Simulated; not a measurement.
Reactions of `CO[SiH2][Se]C`.

Computed with an electronic-structure code on PBE0-D4/def2-TZVP structures; ΔE is electronic, products minus reactants. CCSD(T)/CBS adds triple-zeta CCSD(T) − MP2 to the extrapolated MP2 energy (def2 sets, frozen cores). This one scheme is used for every species. Functionals use def2-TZVPP. B3LYP here is the variant with VWN-RPA as its local correlation; programs differ in this. Elements past krypton have def2 core potentials. For Ge, Se, W outer-core shells are correlated without core-valence functions, which leaves a few kJ/mol of doubt a bond. Scalar relativity is left out up to krypton. Each species was taken in one conformer, which may not be the lowest.

```
                                                                                   reaction  CCSD(T)/CBS(def2) (kJ/mol)
                                        `CO[SiH2][Se]C` + `OCO` → `C[Se]C(O)O` + `CO[SiH3]`                         108
                                        `CO[SiH2][Se]C` + H₂Se → `CO[SiH2][SeH]` + `C[SeH]`                           6
                           `CO[SiH2][Se]C` + `[BH2][AlH2]` → `C[Se][BH][AlH2]` + `CO[SiH3]`                           ?
                           `CO[SiH2][Se]C` + `[SiH3][SeH]` → `C[Se][Se][SiH3]` + `CO[SiH3]`                          54
                               `CO[SiH2][Se]C` + `O[SiH2]S` → `CO[SiH2]S[SiH2]O` + `C[SeH]`                           ?
                                  `CO[SiH2][Se]C` + `O[SiH3]` → `C[Se][SiH2]O` + `CO[SiH3]`                           5
`CO[SiH2][Se]C` + `[NH2][W]([OH])(=[S])=[S]` → `C[O][W]([NH2])(=[S])=[S]` + `CO[SiH2][SeH]`                          43
                             `CO[SiH2][Se]C` + `CO[SiH2]S` → `CO[SiH2]S[SiH2]OC` + `C[SeH]`                          -2
                            `CO[SiH2][Se]C` + `[SH][GeH3]` → `CO[SiH2][S][GeH3]` + `C[SeH]`                           ?
                           `CO[SiH2][Se]C` + `N[SiH](O)F` → `C[Si](N)(O)F` + `C[Se][SiH2]O`                        -102
```

Fill in the missing values. (Best estimate.)

The program gave: `CO[SiH2][Se]C` + `[BH2][AlH2]` → `C[Se][BH][AlH2]` + `CO[SiH3]`: -44.1 kJ/mol; `CO[SiH2][Se]C` + `O[SiH2]S` → `CO[SiH2]S[SiH2]O` + `C[SeH]`: -11.2 kJ/mol; `CO[SiH2][Se]C` + `[SH][GeH3]` → `CO[SiH2][S][GeH3]` + `C[SeH]`: -2.2 kJ/mol.

Largest T1 diagnostic: 0.022, for `[NH2][W]([OH])(=[S])=[S]`.

Wall times of runs on species here (3 to 17 atoms): PBE0-D4/def2-TZVPP single point (23 runs), 0.56 to 4.9 s each on 2 to 8 threads, plus one NVIDIA H100 GPU for 4 of the runs; CCSD(T)/def2-TZVPP single point (23 runs), 1.4 s to 10 min each on 2 to 8 threads, plus one NVIDIA H100 GPU for 6 of the runs; PBE0-D4/def2-TZVP relaxation (23 runs), 3.6 s to 2.8 min each on 2 to 8 threads, plus one NVIDIA H100 GPU for 5 of the runs; PBE0-D4/def2-TZVP vibrational analysis (16 runs), 4.5 s to 3.5 min each on 2 to 8 threads, plus one NVIDIA H100 GPU for one of the runs. They ran on various AMD EPYC, Arm Neoverse and Intel Xeon processors (where recorded). Some hosts and some GPUs were shared, so the times are rough. The program was a development build.
